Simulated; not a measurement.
Start from `C/C(Br)=C\F` and change one atom or group to get `B/C(C)=C/F`.

PBE0-D4/def2-TZVP geometries, multiplicity 1.

Scalar relativity is left out up to krypton.

```
                                          property  `C/C(Br)=C\F`
                 HOMO energy (PBE/def2-TZVPP) / eV          -5.89
               HOMO energy (B3LYP/def2-TZVPP) / eV          -6.88
  size of the dipole moment (B3LYP/def2-TZVPP) / D           0.51
               HOMO–LUMO gap (PBE/def2-TZVPP) / eV           4.84
              HOMO–LUMO gap (PBE0/def2-TZVPP) / eV           7.11
size of the dipole moment (ωB97M-V/def2-TZVPP) / D           0.49
```

(1) What does the change do to each property? (An estimate is asked.)

## Answers

(1) Computed: 
| property | `B/C(C)=C/F` | shift |
| --- | --- | --- |
| HOMO energy (PBE/def2-TZVPP) / eV | -6.77 | -0.88 |
| HOMO energy (B3LYP/def2-TZVPP) / eV | -7.66 | -0.78 |
| size of the dipole moment (B3LYP/def2-TZVPP) / D | 0.22 | -0.29 |
| HOMO–LUMO gap (PBE/def2-TZVPP) / eV | 4.02 | -0.82 |
| HOMO–LUMO gap (PBE0/def2-TZVPP) / eV | 6.07 | -1.04 |
| size of the dipole moment (ωB97M-V/def2-TZVPP) / D | 0.16 | -0.33 |

With PBE0 the HOMO falls by 0.77 eV and the LUMO falls by 1.81 eV, so the gap narrows by about 1.04 eV. PBE moves the HOMO by -0.88 eV and ωB97M-V by -0.77 eV. The zero-point energy changes by 54.6 kJ/mol with +6 modes. Dipoles are sizes alone; their direction can turn.

B3LYP here is the variant with VWN-RPA as its local correlation; programs differ in this.

Spin–orbit coupling is left out; it splits and shifts lone-pair levels of the heavy atoms by tenths of an eV.

Positive LUMOs are unbound, so they and the gaps depend on the basis.

Wall-clock times of runs on species here (9 to 11 atoms): PBE0-D4/def2-TZVPP single point (2 runs), 1.7 to 2.9 s each; B97M-V/def2-TZVPP single point (2 runs), 6 to 10 s each; wB97M-V/def2-TZVPP single point (2 runs), 7 to 11 s each; PBE0-D4/def2-TZVP relaxation (2 runs), 12 to 24 s each; PBE0-D4/def2-TZVP vibrational analysis (2 runs), 93 s to 2.5 min each. They ran on 4 threads of Arm Neoverse V1 or Arm Neoverse V2 (where recorded). Some hosts were shared with other jobs. The program was a development build.
